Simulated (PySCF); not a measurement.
Metal–ligand bonds in Ti(F)3–Y. All species are isolated molecules in the gas phase. One relaxed conformer stands for each flexible species; it need not be the lowest. Multiplicities are imposed; where one is given, others were not computed. Strings in code marks are SMILES.

The LUMO from two functionals at the same geometries (PBE-D3(BJ)/def2-SVP), both in PySCF: PBE-D3(BJ)/def2-TZVP and B3LYP-D3(BJ)/def2-TZVP. B3LYP has the VWN-RPA correlation part, as in Gaussian. 

| species | B3LYP-D3(BJ)/def2-TZVP (eV) |
|---|---|
| Y = Cl ([Ti(F)3(Cl)]) | -3.74 |
| Y = F ([Ti(F)4]) | -3.55 |
| Y = Br ([Ti(F)3(Br)]) | -3.75 |
| Y = OH ([Ti(F)3(OH)]) | -3.02 |
| Y = NH2 ([Ti(F)3(NH2)]) | -2.87 |
| Y = CH3 | -2.87 |

What does PBE-D3(BJ)/def2-TZVP give for each?


- Y = Cl ([Ti(F)3(Cl)]): -4.30
- Y = F ([Ti(F)4]): -4.10
- Y = Br ([Ti(F)3(Br)]): -4.30
- Y = OH ([Ti(F)3(OH)]): -3.61
- Y = NH2 ([Ti(F)3(NH2)]): -3.53
- Y = CH3: -3.62
Over these rows, drawn at random from the members with no instability flagged (it was tested for open shells, ions and some series alone), PBE minus B3LYP-D3(BJ): mean -0.61 eV, from -0.75 eV to -0.55 eV.
